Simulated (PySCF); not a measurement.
Ga(F)2(OH)(AsH3) (AsF2GaH4O), SMILES [AsH3].[F][Ga]([OH])[F] (of its parts, which are bonded in the computed structure), neutral, multiplicity 1.

Geometry optimised at PBE0-D3(BJ)/def2-SVP. Other conformers were not sampled.

Two levels are set side by side: TDDFT-PBE/def2-SVPD (PySCF) and TDDFT-ωB97X/def2-SVPD (PySCF). Vertical, same geometry. The lowest singlet is HOMO→LUMO 95 % with PBE and HOMO→LUMO 64 % with the other functional; states are paired by order. Differences are taken from unrounded values.

```json
[
 {"quantity": "lowest singlet excitation (eV)", "TDDFT-PBE": "5.49"},
 {"quantity": "lowest triplet excitation (TDA) (eV)", "TDDFT-PBE": "5.19"},
 {"quantity": "first bright state (f over 0.05) (eV)", "TDDFT-PBE": "5.49"},
 {"quantity": "its oscillator strength", "TDDFT-PBE": "0.06"}
]
```

Q: These are the TDDFT-PBE values. What does TDDFT-ωB97X give? (The exact figures need the calculation; the answer reports its results.)

A: 
```tsv
quantity	TDDFT-ωB97X	TDDFT-PBE minus TDDFT-ωB97X
lowest singlet excitation (eV)	7.12	-1.63
lowest triplet excitation (TDA) (eV)	6.61	-1.42
first bright state (f over 0.05) (eV)	7.12	-1.63
its oscillator strength	0.18	-0.12
```

A lower first singlet is the usual sign of a functional without exact exchange. Differences between two approximate levels are no errors against the true value.

Rough cost on one machine, each run with all the roots and properties that it gave: TDDFT-ωB97X against TDDFT-PBE about 10 times.
